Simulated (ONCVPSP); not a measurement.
## Plane-wave convergence, ONCV potential for H (Z = 1)

ONCVPSP 4.0.1 input, shortened (lines: element, Z, core and valence counts, functional; n l f; lmax; l rc ep ncon nbas qcut; lloc lpopt rc5 dvloc0; l nproj debl; icmod fcfact rcfact), PBEsol, scalar-relativistic:

```
  H 1.00    0    1  -116133      upf
    1    0    0.50
    1
    0    1.05    0.00    4    8    4.90
    1    0.95    0.26    4    8    8.20
    4    3    0.85    0.00
    0    2    1.60
    1    1    2.30
    0    0.00    0.00
```

**Question.** For each optimised wave give the share of its norm inside rc, the residual kinetic energy above qcut (Ha) and the cutoffs (Ha) for errors of 10, 1, 0.1 and 0.01 mHa per electron.

**Answer.**

| wave | norm inside rc | residual KE | 10 mHa | 1 mHa | 0.1 mHa | 0.01 mHa |
| --- | --- | --- | --- | --- | --- | --- |
| 1s | 0.378 | 3.0e-03 | 8.3 | 17.9 | 134.5 | 163.3 |
| s projector 2 | 0.185 | 5.2e-03 | 9.7 | 17.6 | 51.1 | 196.6 |
| p projector 1 | 0.028 | 1.1e-06 | 2.5 | 5.8 | 13.4 | 23.5 |

The occupied waves need 18 Ha and 135 Ha for 1 and 0.1 mHa.

Timing: the ONCVPSP run behind this took 0.95 s (wall time) on one thread (processor not recorded).
